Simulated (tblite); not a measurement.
Species: C7H8BCl.
Bonds: C1–C2 (triple), C2–B3, B3–C4, C4–C5 (double), C5–C6 (double), C4–C7, C7–C8, C8–Cl9. Hydrogens: H10 on C1; H11 on B3; H12, H13 on C6; H14, H15 on C7; H16, H17 on C8.

Computed with GFN2-xTB (tblite), gas phase: L-BFGS steps from a force-field or distance-geometry start until the largest atomic force falls under 0.01 eV/Å.

Step 2: E = -670.7775 eV
```
atom  x, y, z in Å  |  force x, y, z in eV/Å
C1      0.7449   -3.2044    0.9329   -0.060   0.066  -0.061
C2      0.8843   -2.0063    0.9995   -0.054   0.332  -0.211
B3      1.0664   -0.4904    1.1031   -0.051  -0.245   0.513
C4      0.4547    0.4524    0.0899   -0.537   0.028  -0.254
C5      0.7221    1.7450    0.1546    0.283   0.819   0.059
C6      0.9999    3.0291    0.2515   -0.444  -1.285  -0.271
C7     -0.3920   -0.0377   -1.1017    0.027   0.096   0.626
C8     -1.7912   -0.3973   -0.5633    0.405   0.109  -0.416
Cl9    -2.7848   -0.9828   -1.9384    0.035   0.060   0.186
H10     0.6014   -4.2530    0.8694    0.082   0.297   0.063
H11     1.7513   -0.0710    1.9820   -0.229  -0.071  -0.257
H12     0.5213    3.7231   -0.4194   -0.324   0.098   0.517
H13     1.6820    3.3819    0.9883    0.632   0.200  -0.224
H14     0.0759   -0.9034   -1.5395    0.049  -0.382  -0.222
H15    -0.5008    0.7477   -1.8503    0.108  -0.032  -0.019
H16    -1.7492   -1.1942    0.1730    0.071  -0.089   0.018
H17    -2.2934    0.4731   -0.1415    0.007  -0.001  -0.048
```

Step 3: E = -670.8236 eV
```
atom  x, y, z in Å  |  force x, y, z in eV/Å
C1      0.7438   -3.2003    0.9317   -0.022   0.324  -0.047
C2      0.8833   -2.0002    0.9949   -0.095  -0.008  -0.200
B3      1.0602   -0.4905    1.1061   -0.055  -0.180   0.503
C4      0.4498    0.4509    0.0954   -0.537   0.122  -0.287
C5      0.7236    1.7443    0.1534    0.137   0.193   0.030
C6      0.9966    3.0176    0.2501   -0.119  -0.478  -0.041
C7     -0.3894   -0.0391   -1.0976    0.138   0.054   0.425
C8     -1.7841   -0.3955   -0.5661    0.233   0.042  -0.314
Cl9    -2.7838   -0.9813   -1.9340    0.026   0.043   0.122
H10     0.6032   -4.2469    0.8708    0.067   0.211   0.051
H11     1.7474   -0.0721    1.9774   -0.178  -0.041  -0.169
H12     0.5153    3.7246   -0.4078   -0.362   0.054   0.549
H13     1.6924    3.3856    0.9806    0.483   0.052  -0.452
H14     0.0741   -0.9071   -1.5420    0.045  -0.321  -0.169
H15    -0.4986    0.7445   -1.8484    0.127  -0.012  -0.021
H16    -1.7482   -1.1925    0.1697    0.092  -0.110   0.046
H17    -2.2924    0.4701   -0.1441    0.019   0.054  -0.028
```

Step 4: E = -670.9359 eV
```
atom  x, y, z in Å  |  force x, y, z in eV/Å
C1      0.7395   -3.1674    0.9260   -0.193  -1.451  -0.114
C2      0.8755   -1.9816    0.9701    0.047   1.143   0.007
B3      1.0282   -0.4912    1.1265   -0.201  -0.006   0.223
C4      0.4178    0.4423    0.1176   -0.301   0.391  -0.264
C5      0.7297    1.7313    0.1475   -0.210  -1.196   0.035
C6      0.9898    2.9795    0.2512    0.613   1.659   0.369
C7     -0.3704   -0.0472   -1.0810    0.273  -0.166  -0.490
C8     -1.7528   -0.3887   -0.5788   -0.485  -0.234   0.123
Cl9    -2.7790   -0.9740   -1.9133   -0.037  -0.048  -0.194
H10     0.6120   -4.2176    0.8776    0.053   0.234   0.011
H11     1.7276   -0.0770    1.9560    0.111   0.120   0.310
H12     0.4793    3.7316   -0.3426   -0.483  -0.147   0.663
H13     1.7437    3.3986    0.9286    0.209  -0.371  -0.903
H14     0.0654   -0.9270   -1.5538    0.102  -0.094   0.056
H15    -0.4855    0.7292   -1.8391    0.234   0.085  -0.053
H16    -1.7413   -1.1862    0.1545    0.170  -0.193   0.167
H17    -2.2863    0.4574   -0.1571    0.099   0.274   0.055
```

Step 5: E = -670.9656 eV
```
atom  x, y, z in Å  |  force x, y, z in eV/Å
C1      0.7324   -3.1648    0.9192    0.339   3.029   0.032
C2      0.8702   -1.9438    0.9489   -0.428  -3.304  -0.056
B3      0.9973   -0.4922    1.1461   -0.213   0.657   0.085
C4      0.3861    0.4358    0.1342   -0.002   0.576  -0.281
C5      0.7341    1.7137    0.1436   -0.207  -0.869   0.149
C6      0.9901    2.9621    0.2560    0.750   1.843   0.410
C7     -0.3509   -0.0568   -1.0739    0.028  -0.304  -0.943
C8     -1.7320   -0.3859   -0.5876   -0.851  -0.372   0.321
Cl9    -2.7754   -0.9683   -1.8979   -0.120  -0.136  -0.442
H10     0.6205   -4.1880    0.8837   -0.084  -0.869  -0.065
H11     1.7121   -0.0796    1.9417    0.315   0.253   0.652
H12     0.4418    3.7359   -0.2776   -0.524  -0.266   0.678
H13     1.7916    3.4055    0.8727    0.094  -0.574  -0.997
H14     0.0592   -0.9451   -1.5630    0.214   0.008   0.195
H15    -0.4711    0.7168   -1.8314    0.313   0.177  -0.134
H16    -1.7332   -1.1830    0.1432    0.208  -0.264   0.274
H17    -2.2797    0.4497   -0.1679    0.166   0.413   0.121
```

Q: Estimate the geometry and energy of step 6. (The exact step hangs on the optimiser's Hessian estimate; all steps are aligned on step 5, rigid shifts and turns removed.)

A: E = -671.0872 eV, largest force 1.258 eV/Å
```
atom  x, y, z in Å  |  force x, y, z in eV/Å
C1      0.7320   -3.1530    0.9172    0.088   0.758  -0.025
C2      0.8666   -1.9512    0.9444   -0.186  -1.098   0.073
B3      0.9887   -0.4883    1.1526   -0.224   0.399  -0.026
C4      0.3775    0.4389    0.1329    0.077   0.408  -0.205
C5      0.7356    1.7114    0.1454   -0.091  -0.256   0.170
C6      0.9939    2.9679    0.2581    0.563   1.082   0.310
C7     -0.3475   -0.0614   -1.0801   -0.175  -0.237  -0.714
C8     -1.7356   -0.3889   -0.5876   -0.631  -0.302   0.228
Cl9    -2.7759   -0.9685   -1.8990   -0.143  -0.146  -0.431
H10     0.6219   -4.1870    0.8846   -0.039  -0.459  -0.062
H11     1.7118   -0.0776    1.9452    0.245   0.218   0.603
H12     0.4277    3.7343   -0.2561   -0.582  -0.154   0.617
H13     1.8058    3.4021    0.8521    0.227  -0.474  -0.879
H14     0.0607   -0.9503   -1.5637    0.239  -0.023   0.169
H15    -0.4646    0.7164   -1.8315    0.286   0.163  -0.189
H16    -1.7291   -1.1857    0.1443    0.173  -0.234   0.251
H17    -2.2766    0.4527   -0.1687    0.173   0.356   0.111
```

The energy changes by -0.1216 eV. The first-order estimate −F·Δx gives -0.1509 eV and the mean of the old and new forces, exact on a quadratic surface, -0.1215 eV. The step makes an angle of 54° with the force vector and moves no atom by more than 0.026 Å.

The cost below is that of the whole relaxation. On one thread of an Intel Xeon at 2.50 GHz, shared host with 64 logical CPUs at a one-minute load of 64, this took 2.0 s of wall time.
